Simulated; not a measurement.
Input:

Input:
```yaml
crystal:
  periodic: [false, false, false]
  atoms:
    - {symbol: F, position_ang: [-1.18052945, -0.44662393, 0.00012778]}
    - {symbol: S, position_ang: [0.00107893, 0.50509259, -0.00997059]}
    - {symbol: F, position_ang: [1.17861135, -0.45131845, 0.01759770]}
basis:
  gaussian:
    orbitals: def2-TZVPD
hamiltonian:
  xc: {name: wB97M-V}
total_charge: 1
magnetization: {spin_polarized: true, initial_magnetization: 1}
output: {forces: true}
```

Problem. What final total energy does it print?

Solution. -597.50429 Eh (wB97M-V/def2-TZVPD). The basis has 126 functions.
